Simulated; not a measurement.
Molecular dynamics, step by step

CH$_{7}$NSSi, singlet, PBE0-D4/def2-SVP. Settings (timestep in fs, temperature in K; T counts 27 degrees of freedom):

```yaml
hamiltonian: {xc: pbe0, dispersion: d4}
md: {n_steps: 40, timestep: 0.25, temperature: 100, ensemble: nvt_nose_hoover, seed: 785, initial_velocities: maxwell_boltzmann}
```

Start, the saddle point found with PBE0-D4 in triple zeta (not stationary at another level):

| atom | x (Å) | y (Å) | z (Å) |
| --- | --- | --- | --- |
| Si1 | 0.6762 | 0.2784 | 0.2793 |
| S2 | 0.2562 | -0.8897 | -1.9783 |
| N3 | 0.3895 | 1.7031 | -0.4376 |
| H4 | 0.1123 | 0.5240 | -1.7834 |
| H5 | 2.0091 | -0.2890 | 0.6437 |
| C6 | -0.6759 | -0.5245 | 1.2591 |
| H7 | -1.0419 | -1.1314 | -1.7314 |
| H8 | 1.1290 | 2.3472 | -0.6792 |
| H9 | -0.5822 | -1.6121 | 1.2730 |
| H10 | -0.6194 | -0.1647 | 2.2915 |
| H11 | -1.6530 | -0.2413 | 0.8633 |

```
step  time (fs)  potential energy less the start (meV)  kinetic energy (meV)  T (K)
   0       0.00                                    0.0                 116.3    100
   2       0.50                                    1.3                 115.0     99
   4       1.00                                    6.7                 109.7     94
   6       1.50                                   14.1                 102.3     88
   8       2.00                                   21.7                  94.8     81
  10       2.50                                   28.0                  88.5     76
  12       3.00                                   33.0                  83.4     72
  14       3.50                                   37.7                  78.7     68
  16       4.00                                   43.0                  73.4     63
  18       4.50                                   49.0                  67.4     58
  20       5.00                                   55.3                  61.1     53
  22       5.50                                   60.9                  55.6     48
  24       6.00                                   64.7                  51.7     44
  26       6.50                                   66.4                  50.1     43
  28       7.00                                   66.0                  50.5     43
  30       7.50                                   64.3                  52.2     45
  32       8.00                                   62.2                  54.3     47
  34       8.50                                   60.6                  55.9     48
  36       9.00                                   60.0                  56.5     49
  38       9.50                                   60.1                  56.5     49
  40      10.00                                   59.6                  57.0     49
```

Step 14, positions (Å) and forces (eV/Å):

```
atom       x       y       z      Fx      Fy      Fz
 Si1   0.670   0.273   0.282   0.530   0.627  -0.005
  S2   0.258  -0.889  -1.984  -0.098  -0.664  -0.163
  N3   0.394   1.714  -0.438  -0.417  -0.516   0.152
  H4   0.152   0.509  -1.855  -0.288   0.247   0.125
  H5   2.031  -0.282   0.631  -0.178  -0.035   0.011
  C6  -0.676  -0.527   1.268  -0.220  -0.043   0.518
  H7  -1.047  -1.183  -1.721   0.248   0.257  -0.111
  H8   1.124   2.360  -0.689   0.353   0.222  -0.032
  H9  -0.560  -1.634   1.299  -0.229   0.451   0.003
 H10  -0.623  -0.131   2.316   0.089  -0.269  -0.501
 H11  -1.665  -0.206   0.885   0.210  -0.276   0.002
```

Step 16, positions (Å) and forces (eV/Å):

```csv
atom,x,y,z,Fx,Fy,Fz
Si1,0.670,0.273,0.283,0.571,0.691,-0.040
S2,0.258,-0.889,-1.985,-0.101,-0.684,-0.158
N3,0.394,1.715,-0.437,-0.166,-0.321,0.079
H4,0.156,0.509,-1.864,-0.314,0.227,0.141
H5,2.033,-0.282,0.630,-0.206,-0.034,0.010
C6,-0.676,-0.527,1.270,-0.253,-0.011,0.496
H7,-1.047,-1.188,-1.720,0.270,0.287,-0.122
H8,1.129,2.366,-0.692,0.095,-0.029,0.072
H9,-0.559,-1.634,1.303,-0.245,0.459,-0.001
H10,-0.623,-0.129,2.316,0.098,-0.274,-0.485
H11,-1.666,-0.203,0.888,0.250,-0.311,0.009
```

Step 38, positions (Å) and forces (eV/Å):

```
atom       x       y       z      Fx      Fy      Fz
 Si1   0.665   0.271   0.287   0.341   1.102  -0.367
  S2   0.260  -0.893  -1.995   0.492  -0.102  -0.247
  N3   0.399   1.727  -0.436  -0.510  -1.010   0.395
  H4   0.141   0.524  -1.936  -0.274  -0.280   0.246
  H5   2.022  -0.282   0.615  -0.057  -0.106   0.074
  C6  -0.679  -0.529   1.290   0.254   0.405  -0.420
  H7  -1.017  -1.202  -1.729  -0.361   0.178  -0.021
  H8   1.134   2.366  -0.685   0.438   0.226  -0.018
  H9  -0.578  -1.609   1.344  -0.077  -0.478  -0.011
 H10  -0.602  -0.121   2.294   0.102   0.141   0.557
 H11  -1.652  -0.215   0.912  -0.348  -0.076  -0.187
```

Last step (40):

```xyz
11
angstrom
Si 0.6650 0.2713 0.2867
S 0.2601 -0.8930 -1.9957
N 0.3994 1.7274 -0.4361
H 0.1347 0.5237 -1.9393
H 2.0189 -0.2836 0.6144
C -0.6788 -0.5292 1.2913
H -1.0160 -1.1994 -1.7308
H 1.1323 2.3616 -0.6810
H -0.5822 -1.6101 1.3479
H -0.5988 -0.1195 2.2972
H -1.6518 -0.2188 0.9128
```

Hardware: 4 CPU threads of an Arm Neoverse V2, shared host. Wall time about 39 s.
